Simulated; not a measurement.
Input:

Input:
```yaml
crystal:
  periodic: [false, false, false]
  atoms:
    - {symbol: Cd, position_ang: [0.00000000, 0.00000000, 0.00000000]}
    - {symbol: F, position_ang: [-0.00000000, -0.00000000, -1.98321814]}
    - {symbol: F, position_ang: [0.00000000, 0.00000000, 1.98321814]}
basis:
  gaussian:
    orbitals: def2-SVPD
total_charge: 1
magnetization: {spin_polarized: true, initial_magnetization: 1}
correlation: {method: ccsd_t, electrons: outside_noble_gas}
output: {forces: true}
```

Q: What final total energy does it print?

A: -365.79954 Eh (CCSD(T)/def2-SVPD). The basis has 80 functions.

The program attaches cautions to this result: asymmetric forces. The unrestricted Hartree–Fock reference of this CdF2+ doublet breaks the molecule's symmetry: although the two Cd–F bonds are equal, the hole sits on one fluorine (Mulliken charges −0.01 and −0.58 e, dipole 5.6 D). The energy is that of CCSD(T) on this broken-symmetry reference.
